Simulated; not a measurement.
A family of molecules: the atomisation energy (no zero-point term)

Gas-phase molecules, one atom swapped for its congeners: C3H9BO `BOC(C)C`; C3H9AlO `CC(C)[O][AlH2]`; C3H9InO `CC(C)[O][InH2]`. The Ga member is missing. All are singlets with charge 0.

Shapes, held fixed at every level: PBE0-D4/def2-TZVP. Flexible molecules stand in one conformer, not always the lowest. Programs: an electronic-structure code. Values in eV.

How should the atomisation energy change along the series?

At CCSD(T)/def2-TZVPP the atomisation energy falls at every step, from 55.76 to 50.10 eV. Every level shows the same order. For atoms past krypton def2 sets carry core potentials with scalar relativity. Outer-core shells of In are correlated in most correlated rows, in sets that cover them unevenly. Spin-orbit coupling, which grows down the group, is left out (summed over each molecule's free atoms 0.02, 0.03, 0.20 eV). Coupled cluster in double- or triple-zeta sets underbinds by a few per cent against its basis-set limit. CCSD also lacks the triples, which bind further.

| level | C3H9BO | C3H9AlO | C3H9InO |
| --- | --- | --- | --- |
| SPW92/def2-TZVPP | 64.64 | 60.81 | 58.36 |
| r2SCAN0-D4/def2-TZVPP | 56.58 | 53.33 | 50.59 |
| B2PLYP/def2-TZVPP | 56.58 | 53.29 | 50.50 |
| MP2/def2-TZVPP | 56.44 | 53.23 | 50.44 |
| CCSD/def2-TZVPP | 55.10 | 52.06 | 49.42 |
| CCSD(T)/def2-TZVPP | 55.76 | 52.68 | 50.10 |

Time and hardware: 12 timed runs behind this (inputs of 14 atoms) took 1.6 s to 5.1 min of wall time each (median 4.8 s), on 2 to 4 threads of AMD EPYC 7R13 or Arm Neoverse V1 (where recorded), plus one NVIDIA H100 GPU for 4 of the runs. Some hosts and some GPUs were shared with other jobs. The program was a development build.
